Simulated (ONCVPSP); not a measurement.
Hardness and transferability of assorted potentials

Generated with ld1.x 7.5 (TM, RRKJ, ultrasoft, PAW), atompaw 4.2 or ONCVPSP 4.0.1. The cutoff is in Ry: for ld1.x and atompaw files where the sum of valence levels is converged to 10 mRy in a Bessel basis, for ONCV files where the hardest occupied wave has 1 mHa per electron of residual kinetic energy. The error is the largest all-electron minus pseudo excitation energy over each file’s own four to seven test configurations (ionisations up to +4, promotions, holes and added fractions of an electron), all of which were solved. The labels leave out finer settings (local radius, basis sizes, second energies), which also bear on the numbers. Spin-polarised tests are not counted. The rows are a selection from randomly drawn settings: files with unsolved tests, undetermined cutoffs or missed reference levels are left out.

| element | potential | cutoff (Ry) | largest error (meV) | bound ghosts |
| --- | --- | --- | --- | --- |
| F | ONCV, PBE, non-relativistic, rc 0.55/1.40 (sp), local smoothed, core correction yes, reference 2s2 2p3, qcut 9.5/11.4, projectors 1/2 | 370 | +204 | none |
| Ag | ONCV, PBE, scalar-relativistic, rc 1.65/1.40/1.90 (spd), local smoothed, core correction yes, reference 4s2 4p6 4d10 5s1, qcut 7/11/6.7, projectors 2/1/1 | 72 | -612 | none |
| Ba | ONCV, PBEsol, fully relativistic, rc 2.85/2.85/2.60 (spd), local smoothed, core correction no, reference 5s2 5p6 6s1.5, qcut 3.4/5.5/3.3, projectors 2/2/2 | 18 | -2.3 | none |
| Sm | ONCV, PBE, scalar-relativistic, rc 2.20/2.30/2.95 (spd), local smoothed, core correction yes, reference 5s2 5p6 5d1 6s2, qcut 4.6/6.8/4.7, projectors 2/2/2 | 24 | -57 | none |
| Ra | ONCV, PBEsol, scalar-relativistic, rc 3.05/2.80/2.55 (spd), local d, core correction yes, reference 6s2 6p6 7s2, qcut 3.5/5.4/3.4, projectors 2/2/0 | 16 | -9.1 | none |
| Th | ONCV, PBEsol, fully relativistic, rc 2.30/3.00/4.00/4.05 (spdf), local smoothed, core correction no, reference 6s2 6p6 6d2.5 7s1.5, qcut 4.2/4.1/4.7/3.1, projectors 3/2/2/1 | 14 | -8.6 | none |

(1) Fill in the row for Cr: ONCV, LDA (Perdew-Wang 92), scalar-relativistic, rc 1.10/1.15/1.70 (spd), local smoothed, core correction yes, reference 3s2 3p6 3d4, qcut 8.4/11.9/9.1, projectors 2/2/2.

(2) Fill in the row for Si: ONCV, LDA (Perdew-Wang 92), scalar-relativistic, rc 1.80/2.20/2.05 (spd), local s, core correction yes, reference 3s2 3p2, qcut 3.1/3.7/4.8, projectors 0/2/3.

Answers

(1) cutoff 148 Ry, largest error -88 meV, bound ghosts: none.

(2) cutoff 51 Ry, largest error +7.0 meV, bound ghosts: none.

Timing: 8 timed runs behind this took 1.9 to 9.5 s of wall time each (median 4.1 s), on one thread (processor not recorded).
